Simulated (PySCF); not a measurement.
C$_{4}$H$_{12}$Al$_{2}$Br$_{2}$, singlet, geometry from GFN2-xTB (such geometries of metal compounds can be far from the true shape); DF-M06L/6-31G* run with PySCF.

PySCF was given this input:
```python
from pyscf import gto, scf, dft

mol = gto.M(
    atom='''
Al    1.738227   -0.031193   -0.009162
Al   -1.739287    0.031253    0.015821
Br    0.031813    1.793025   -0.004860
C     2.378609   -0.040054    1.866934
H     2.966159   -0.933929    2.106024
H     1.563816   -0.006614    2.604895
H     3.025311    0.815650    2.092495
C     2.372051   -0.047350   -1.887159
H     2.957178   -0.943540   -2.123766
H     3.019131    0.806091   -2.119689
H     1.554293   -0.016584   -2.621917
Br   -0.032151   -1.792889   -0.005045
C    -2.350495    0.036280    1.901714
H    -2.973214   -0.833216    2.141937
H    -2.954423    0.917417    2.146776
H    -1.522839    0.025192    2.625985
C    -2.398007    0.050558   -1.853635
H    -3.060462   -0.793603   -2.076221
H    -1.589814    0.006023   -2.598272
H    -2.972507    0.954964   -2.085260
''',
    basis='6-31g*',
    charge=0,
    spin=0,
    verbose=5,
)

mf = dft.RKS(mol)
mf.xc = 'm06l'
mf.grids.atom_grid = (30, 110)
mf = mf.density_fit(auxbasis='def2-universal-jkfit')
mf.kernel()
mf.analyze()
```

Q: Write the output that PySCF gives for this input, abridged.

A: 
```
PySCF version 2.14.0

[INPUT] verbose = 5
[INPUT] max_memory = 4000
[INPUT] num. atoms = 20
[INPUT] num. electrons = 132
[INPUT] charge = 0
[INPUT] spin (= nelec alpha-beta = 2S) = 0
[INPUT] symmetry False subgroup None
[INPUT] Mole.unit = angstrom
[INPUT] Symbol           X                Y                Z      unit          X                Y                Z       unit  Magmom
[...]
[INPUT] ---------------- BASIS SET ----------------
[INPUT] l, kappa, [nprim/nctr], expnt,             c_1 c_2 ...
[INPUT] Br
[...]
                                17074.44          0.01316744
                                3889.576          0.06504553
                                1097.096          0.2269505
                                352.0624          0.4768357
                                120.7002          0.3583677
[...]
                                589.3838          0.02994853
                                191.8738          0.1256009
                                72.95339          -0.0009832786
                                30.05839          -0.6013141
                                12.52927          -0.4913983
[...]
                                38.58948          0.05542122
                                16.37818          0.26812
                                7.221836          -0.1543606
                                3.263697          -0.7206306
                                1.465499          -0.3316437
[...]
                                0.754705          -0.2152659
                                0.300514          -0.9633941
[...]
                                589.3838          0.02995979
                                191.8738          0.1318228
                                72.95339          0.3432708
                                30.05839          0.4642345
                                12.52927          0.2079387
[...]
                                38.58948          -0.03041432
                                16.37818          0.04602725
                                7.221836          0.3650689
                                3.263697          0.4949232
                                1.465499          0.2090394
[...]
                                0.754705          0.3503065
                                0.300514          0.7182446
[...]
                                17.31284          0.3707384
                                5.607915          0.7097628
[...]
[INPUT] Al
[...]
[...]
converged SCF energy = -5792.3329510536
Total Energy =                       -5792.332951053598663
[...]
13 H 1s          0.00027  -0.00001  -0.00005  -0.00002  -0.00016
13 H 2s         -0.01080   0.00041  -0.00044   0.00138   0.00149
14 H 1s          0.00027  -0.00002   0.00004  -0.00002   0.00016
14 H 2s         -0.01072   0.00040   0.00054   0.00138  -0.00155
15 H 1s          0.00068  -0.00004  -0.00000  -0.00022  -0.00000
15 H 2s         -0.01396   0.00041   0.00007   0.00253  -0.00000
16 C 1s          0.00001   0.00001   0.00000   0.00004   0.00000
16 C 2s          0.00078  -0.00032  -0.00000  -0.00041   0.00000
16 C 3s          0.00731  -0.00273   0.00001   0.00198   0.00005
16 C 2px         0.00015  -0.00009  -0.00001  -0.00008  -0.00002
16 C 2py         0.00001   0.00001  -0.00005   0.00001  -0.00012
16 C 2pz        -0.00062  -0.00040  -0.00000  -0.00078  -0.00000
16 C 3px         0.00677   0.00319   0.00006   0.00460   0.00048
16 C 3py        -0.00030  -0.00007  -0.00014  -0.00030   0.00317
16 C 3pz         0.01388  -0.00189  -0.00014   0.00068  -0.00004
16 C 3dxy       -0.00019  -0.00013  -0.00084  -0.00003  -0.00403
16 C 3dyz       -0.00017   0.00018  -0.00167   0.00022  -0.00303
16 C 3dz^2       0.00092  -0.00509  -0.00002  -0.00821   0.00004
16 C 3dxz        0.00652  -0.00472  -0.00018  -0.00250  -0.00017
16 C 3dx2-y2     0.00358   0.00090  -0.00004   0.00072  -0.00025
17 H 1s         -0.00026  -0.00000  -0.00005  -0.00001  -0.00017
17 H 2s          0.01073  -0.00000  -0.00053   0.00130   0.00162
18 H 1s         -0.00069  -0.00001   0.00001  -0.00023   0.00000
18 H 2s          0.01402  -0.00010  -0.00005   0.00262  -0.00010
19 H 1s         -0.00028  -0.00001   0.00004  -0.00002   0.00015
19 H 2s          0.01086   0.00004   0.00045   0.00140  -0.00140
 ** Mulliken pop on meta-lowdin orthogonal AOs  **
 ** Mulliken pop  **
 ** Mulliken atomic charges  **
charge of    0Al =      0.73830
charge of    1Al =      0.73843
charge of    2Br =     -0.23434
charge of    3C =     -0.59588
charge of    4H =      0.11350
charge of    5H =      0.11755
charge of    6H =      0.11261
charge of    7C =     -0.59585
charge of    8H =      0.11359
charge of    9H =      0.11261
charge of   10H =      0.11763
charge of   11Br =     -0.23433
charge of   12C =     -0.59561
charge of   13H =      0.11303
charge of   14H =      0.11321
charge of   15H =      0.11756
charge of   16C =     -0.59591
charge of   17H =      0.11242
charge of   18H =      0.11767
charge of   19H =      0.11381
Dipole moment(X, Y, Z, Debye): -0.00660, -0.00107,  0.00895
```
